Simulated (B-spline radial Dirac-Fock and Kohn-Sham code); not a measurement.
EELS cross sections of the Ac M1 (3s) edge

System: the free actinium atom, [Rn] 6d1 7s2. Calculated with a radial finite-basis atomic code, using the first Born approximation with generalised oscillator strengths from a Dirac-Hartree-Slater potential (longitudinal and transverse terms; continuum final states only, so no white lines or fine structure). The edge is taken at 5002.0 eV (tabulated value).

Generalised oscillator strength df/dE of the whole subshell in 10⁻³ per eV, against momentum transfer:

| q (1/a₀) | 10 eV above | 20 eV above | 30 eV above | 150 eV above |
| --- | --- | --- | --- | --- |
| 0.0400 | 0.125 | 0.125 | 0.126 | 0.122 |
| 0.0527 | 0.125 | 0.125 | 0.126 | 0.122 |
| 0.0695 | 0.125 | 0.125 | 0.126 | 0.122 |
| 0.0916 | 0.125 | 0.125 | 0.126 | 0.122 |
| 0.121 | 0.125 | 0.125 | 0.126 | 0.122 |
| 0.159 | 0.125 | 0.125 | 0.126 | 0.122 |
| 0.210 | 0.125 | 0.125 | 0.126 | 0.122 |
| 0.277 | 0.125 | 0.125 | 0.126 | 0.122 |
| 0.365 | 0.125 | 0.125 | 0.126 | 0.122 |
| 0.481 | 0.126 | 0.125 | 0.126 | 0.123 |
| 0.634 | 0.126 | 0.125 | 0.127 | 0.123 |
| 0.836 | 0.126 | 0.125 | 0.127 | 0.123 |
| 1.10 | 0.127 | 0.126 | 0.127 | 0.123 |
| 1.45 | 0.127 | 0.127 | 0.128 | 0.124 |
| 1.91 | 0.129 | 0.128 | 0.130 | 0.126 |
| 2.52 | 0.132 | 0.131 | 0.132 | 0.128 |
| 3.33 | 0.136 | 0.136 | 0.137 | 0.132 |
| 4.39 | 0.144 | 0.144 | 0.145 | 0.140 |
| 5.78 | 0.157 | 0.158 | 0.158 | 0.152 |
| 7.62 | 0.178 | 0.181 | 0.179 | 0.171 |
| 10.0 | 0.204 | 0.210 | 0.208 | 0.198 |
| 13.2 | 0.219 | 0.229 | 0.228 | 0.217 |
| 17.5 | 0.189 | 0.200 | 0.201 | 0.194 |
| 23.0 | 0.104 | 0.110 | 0.111 | 0.110 |
| 30.3 | 0.0265 | 0.0280 | 0.0281 | 0.0287 |
| 40.0 | 0.00143 | 0.00150 | 0.00150 | 0.00159 |

As q goes to zero the values tend to the optical oscillator strength. At 150 eV above the edge the largest value on this grid is at q = 13.2 per a₀; a free electron at rest would take up the loss of 5152 eV at q = 19.5 per a₀, where the Bethe ridge forms once the loss is well above the edge energy.
